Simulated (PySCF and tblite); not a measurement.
Values are calculated unless marked as measured or tabulated.
5 constitutional isomers of C₆H₃Cl₂F:

```json
{"isomer": "A", "SMILES": "[F:1][C@@:2]12[CH:3]=[CH:4][C@:5]1([Cl:6])[C:7]([Cl:8])=[CH:9]2"}
{"isomer": "B", "SMILES": "[CH:1]#[C:2][C:3]#[C:4][C@H:5]([Cl:6])[C@H:7]([F:8])[Cl:9]"}
{"isomer": "C", "SMILES": "[F:1][C:2]1=[CH:3][C@@:4]2([Cl:5])[C@@H:6]3[C@H:7]2[C@:8]13[Cl:9]"}
{"isomer": "D", "SMILES": "[F:1][C:2]1=[CH:3][C:4]([Cl:5])=[CH:6]/[C:7]1=[CH:8]\\[Cl:9]"}
{"isomer": "E", "SMILES": "[CH:1]#[C:2]/[CH:3]=[CH:4]\\[C:5]([Cl:6])=[C:7](/[F:8])[Cl:9]"}
```

Protocol: conformer search, at most 3 conformers an isomer, GFN2-xTB geometries, energies B3LYP/def2-SVP (IEF-PCM, cyclohexane) (D3(BJ) added where defined), weights at 298.15 K with GFN2-xTB thermal terms. Programs: PySCF with density fitting and tblite.

Equilibrium rotational constants and dipole components of each isomer's leading conformer, in random order:

```csv
set,A (MHz),B (MHz),C (MHz),abs μa,abs μb,abs μc (D)
P,1630,1043,841,0.25,1.91,1.78
Q,1272,755,535,0.03,0.09,1.33
R,2428,811,635,0.81,1.22,0.00
S,1726,684,490,1.18,0.15,0.00
T,2455,709,550,0.24,0.44,0.00
```

Problem. Match sets and isomers.

Solution. P is A (C1), Q is B (C1), R is C (Cs), S is D (Cs), T is E (Cs).

The whole study took 4.8 min on 1 thread of Intel Xeon 6975P-C, shared host (rough), peak memory 0.78 GiB, launched as `OMP_NUM_THREADS=1 python ens_run.py task.json out`.
